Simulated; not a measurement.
Computed with an electronic-structure code on PBE0-D4/def2-TZVP structures; ΔE is electronic, products minus reactants. CBS: MP2 limit from def2 TZ/QZ plus the TZ coupled-cluster correction, frozen cores. This one scheme is used for every species. DFT in def2-TZVPP. Each species was taken in one conformer, which may not be the lowest.

`C=C[SiH]1CN1` + H₂S → `S[SiH]1CN1` + ethylene  (ligand exchange at the Si–C bond)

`C=C[SiH]1CN1`:

```xyz
12

C    -1.214    1.621    0.151
C    -0.556    1.055   -0.857
Si    0.162   -0.648   -0.779
C     1.434   -1.038    0.482
N     0.054   -1.592    0.651
H    -1.379    1.101    1.091
H    -1.618    2.627    0.087
H    -0.438    1.624   -1.778
H     0.053   -1.373   -2.064
H     2.207   -1.794    0.365
H     1.726   -0.227    1.149
H    -0.430   -1.356    1.503
```

H₂S:

Cartesian coordinates in Å:
```
S 0.590 0.167 0.087
H -0.165 -0.844 0.540
H -0.425 0.677 -0.627
```

`S[SiH]1CN1`:

Z-matrix (Å, degrees):
```
Si
C 1 1.826
N 1 1.701 2 50.3
S 1 2.115 2 128.1 3 -98.9
H 1 1.479 2 119.7 3 109.4
H 2 1.088 1 124.3 3 100.5
H 2 1.091 1 117.9 3 -106.9
H 3 1.008 1 131.1 2 110.3
H 4 1.344 1 93.1 2 29.7
```

`C=C`:

Cartesian coordinates in Å:
```
C 0.536 0.377 0.089
C -0.536 -0.377 -0.089
H 0.563 1.162 0.836
H 1.433 0.241 -0.507
H -0.563 -1.162 -0.836
H -1.433 -0.241 0.507
```

| level | ΔE (eV) |
| --- | --- |
| PBE-D4 | -0.64 |
| B2PLYP | -0.65 |
| CCSD(T)/def2-TZVPP | -0.62 |
| HF/CBS(def2) | -0.68 |

Q: What does CCSD(T)/CBS give? (Estimate.)

A: Computed: -0.65 eV. The listed levels differ from it by 0.01, 0.00, 0.03, -0.03 eV.

Largest T1 diagnostic among the species: 0.012.

In def2-TZVPP, CCSD(T) changes the Hartree–Fock value by +0.07 eV (the triples alone add +0.01 eV) and MP2 changes it by +0.04 eV.

CCSD(T)/CBS has its own doubt, a few kJ/mol and more with outer-core shells, so smaller differences from it don't rank the levels.

Wall-clock times of runs on species here (3 to 12 atoms): PBE-D4/def2-TZVPP single point (4 runs), 0.2 to 3.3 s each on 2 to 4 threads; PBE0-D4/def2-TZVPP single point (4 runs), 0.25 to 3.9 s each on 2 to 4 threads; PBE0-D4/def2-TZVP vibrational analysis (3 runs), 2.9 s to 3.2 min each on 2 threads; PBE0-D4/def2-TZVP relaxation (4 runs), 0.6 to 60 s each on 2 to 4 threads; CCSD(T)/def2-TZVPP single point (4 runs), 0.3 to 87 s each on 2 to 4 threads. They ran on various AMD EPYC and Intel Xeon processors (where recorded). Some hosts were shared with other jobs. The program was a development build.
